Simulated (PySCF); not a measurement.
C4H12Si (SMILES C[Si](C)(C)C), singlet, geometry from GFN2-xTB. Base run: PBE0/3-21G (PySCF).

Geometry (Å):
```xyz
17

C     -0.4178    -1.2142    -1.4127
Si     0.0000     0.0000     0.0000
C      0.0055     1.7853    -0.6761
C     -1.3104    -0.1539     1.3797
C      1.7226    -0.4172     0.7091
H     -1.3940    -1.0042    -1.8395
H     -0.4293    -2.2416    -1.0613
H      0.3100    -1.1522    -2.2162
H      0.2404     2.5034     0.1039
H     -0.9621     2.0557    -1.0881
H      0.7418     1.9077    -1.4649
H     -2.3046     0.0775     1.0091
H     -1.3399    -1.1599     1.7874
H     -1.1021     0.5252     2.2011
H      1.7542    -1.4286     1.1032
H      2.4935    -0.3392    -0.0517
H      1.9921     0.2565     1.5170
```
All else is at PySCF's defaults.
Base energy -446.47496 Eh.

The base run was repeated with changes; each row names its change, and settings that it needs were set with it.

```json
[
 {"change": "base", "ΔE vs base (kcal/mol)": "0.000", "<S^2>": "0.000", "SCF cycles": "7", "dipole (D)": "0.00"},
 {"change": "charge = 1; multiplicity = 2", "ΔE vs base (kcal/mol)": "234.3", "<S^2>": "0.754", "SCF cycles": "15", "dipole (D)": "-"},
 {"change": "charge = 1; multiplicity = 4", "ΔE vs base (kcal/mol)": "449.7", "<S^2>": "3.753", "SCF cycles": "23", "dipole (D)": "-"},
 {"change": "charge = 0; multiplicity = 5", "ΔE vs base (kcal/mol)": "424.7", "<S^2>": "6.004", "SCF cycles": "25", "dipole (D)": "0.20"},
 {"change": "reference = unrestricted", "ΔE vs base (kcal/mol)": "0.000", "<S^2>": "0.000", "SCF cycles": "8", "dipole (D)": "0.00"},
 {"change": "charge = 0; multiplicity = 5; reference = restricted open-shell", "ΔE vs base (kcal/mol)": "425.5", "<S^2>": "6.000", "SCF cycles": "22", "dipole (D)": "0.19"},
 {"change": "charge = 2; multiplicity = 1", "ΔE vs base (kcal/mol)": "613.9", "<S^2>": "0.000", "SCF cycles": "15", "dipole (D)": "-"},
 {"change": "charge = 1; multiplicity = 4; reference = restricted open-shell", "ΔE vs base (kcal/mol)": "450.4", "<S^2>": "3.750", "SCF cycles": "22", "dipole (D)": "-"},
 {"change": "charge = -1; multiplicity = 2", "ΔE vs base (kcal/mol)": "108.4", "<S^2>": "0.751", "SCF cycles": "10", "dipole (D)": "-"},
 {"change": "charge = 0; multiplicity = 3", "ΔE vs base (kcal/mol)": "215.9", "<S^2>": "2.002", "SCF cycles": "23", "dipole (D)": "0.20"}
]
```

Open shells are given as the SCF converged; they aren't shown to be the lowest states, and a large step between rows can be another state.

All states are at the same geometry, so the differences are vertical. Another spin state of an ion may lie lower. Anions depend strongly on diffuse functions, and one that lies above the neutral species isn't bound at this level. A row whose <S^2> is well above S(S+1) is a mixture of spin states.
